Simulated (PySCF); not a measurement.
## Levels of No⁷¹⁺ from EOM-EA-GCCSD

Reference: closed-shell No⁷²⁺, [Ar] 3d10 4s2; one electron is added. Calculated with PySCF 2.14, two-component X2C-1e with screened spin-orbit coupling, an even-tempered Gaussian basis (17 s from 6.5 bohr⁻², ratio 2.6; 15 p from 8.5 bohr⁻², ratio 2.6; 10 d from 8.5 bohr⁻², ratio 2.6; 6 f from 8.7 bohr⁻², ratio 2.8); frozen [Ar]; the 84 highest virtual spinors dropped; of the others 68 kept and the rest restored at second order. No Breit or QED terms. Binding energies in eV.

| level | Koopmans | second order | EOM-CCSD |
| --- | --- | --- | --- |
| 4p1/2 | 5853.9 | 5855.3 | 5854.9 |
| 4p3/2 | 5292.2 | 5294.3 | 5294.3 |

For comparison, the ionisation energy of No⁷¹⁺ is 5850 ± 60 eV (theoretical estimate listed by NIST; NIST Atomic Spectra Database, ionization energies).

Timing: the PySCF run behind this took 27 s (wall time) on one thread of Arm Neoverse V1. The host was shared with other jobs. Work shared with other runs, such as the integrals, isn't counted.
